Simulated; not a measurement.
Exchange energies: the exact (Fock) value of the Kohn-Sham orbitals and density-functional approximations, as 100 (|E| - |E exact|)/|E exact|, negative where the magnitude is too small. Species: Ge2+ [Ar] 3d10 4s2; In+ [Kr] 4d10 5s2. Method: non-relativistic Kohn-Sham, exchange-only PBE, spin-polarised, spherical densities, point nucleus; computed with a radial shooting solver on a logarithmic mesh with Libxc functionals. Every spin shell is full or empty, so the densities are truly spherical. Functionals are evaluated on that one density, not self-consistently.

functional           Ge2+       In+
exact (hartree)  -76.8139  -153.496
LDA                 -5.64     -4.87
PW86                +0.33     -0.15
OPTX                +0.97     +1.23
WC                  -0.83     -0.84
SOGGA               -2.45     -2.27
B86b                +0.29     +0.02
TPSS                +0.14     -0.26
Tao-Mo              -0.43     -0.78

Run times: of two timed runs behind this, the shorter needed 0.18 s of wall time and the longer 0.22 s, on one thread of Intel Xeon Platinum 8375C. The hosts were shared, so the times are rough.
